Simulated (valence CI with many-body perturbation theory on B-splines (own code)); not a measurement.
Values are calculated unless marked as measured or tabulated.
# Fm⁵⁹⁺: what the settings do

Method: valence CI with perturbative core correlation (CI+MBPT): five valence electrons over a frozen Dirac-Fock core [Kr], radial functions for each j: 6 s, 6 p, 5 d, 5 f, 1 g, with the one-electron correlation potential Σ1, the two-electron term Σ2, the three-electron term Σ3, Breit, model QED; selected CI, second order for the rest, scaled by the run's own slope (own B-spline code, finite nucleus).

The last digits are not significant, and no measured levels were compared; by estimate large intervals hold to a few tenths of a per cent, small ones and those within an open d or f shell to about a per cent. Only levels of the ground parity were solved; by the run's estimate the other parity begins above the list, which can be wrong where configurations are misplaced.

The reference run has the lowest level (4d3/2^4 4d5/2) J=5/2 and an ionisation energy of 3811.39 eV. Its largest variational space holds 9998 state functions.

Levels are named by their leading jj configuration (3d3/2^4 stands for four electrons in 3d with j = 3/2), which in mixed levels can hold well under half, so a name can repeat and another be missing. Letters in brackets count levels of one name in rising energy.

Changed runs:
A. Breit term on → off; QED terms on → off
B. logarithmic knot step 0.27 → 0.4
C. size limit of the variational space 10000 → 6000; box radius (bohr) 2.4888 → 1.89
D. start configuration 4d5 → 4s5 (bad on purpose)

Excitation energies of the reference run in cm⁻¹, and shifts in cm⁻¹:

```
                      Level  Reference       A        B        C
(4d3/2^3 4d5/2^2) J=5/2 [a]     645787   +9355     -7.2      -15
(4d3/2^3 4d5/2^2) J=7/2 [a]     699867  +10899     -8.1      -42
(4d3/2^3 4d5/2^2) J=3/2 [a]     708905   +8910     -8.0     +6.9
   (4d3/2^3 4d5/2^2) J=11/2     710873  +14276     -7.7      +27
    (4d3/2^3 4d5/2^2) J=9/2     735688  +12351     -8.9      -22
(4d3/2^3 4d5/2^2) J=5/2 [b]     754707  +10815     -9.3      -38
(4d3/2^3 4d5/2^2) J=7/2 [b]     773268  +11103     -9.2      -56
    (4d3/2^3 4d5/2^2) J=1/2     777774   +9410      -10      +53
(4d3/2^3 4d5/2^2) J=3/2 [b]     865004   +8640      -10     +3.1
(4d3/2^2 4d5/2^3) J=5/2 [a]    1338650  +18570      -14     -0.7
(4d3/2^2 4d5/2^3) J=7/2 [a]    1383780  +20341      -16      -22
   (4d3/2^2 4d5/2^3) J=11/2    1389840  +23545      -15      +26
     Ionisation energy (eV)    3811.39   +2.23  -0.0063  +0.0081
```

Run D: It gave no result: a shell was given more electrons than it holds. The program said: "a valence shell holds more than 4l+2 electrons".

Timing: 4 of the runs behind this took 46 to 57 s of wall time each, on one thread of Arm Neoverse V1. The hosts were shared with other jobs.
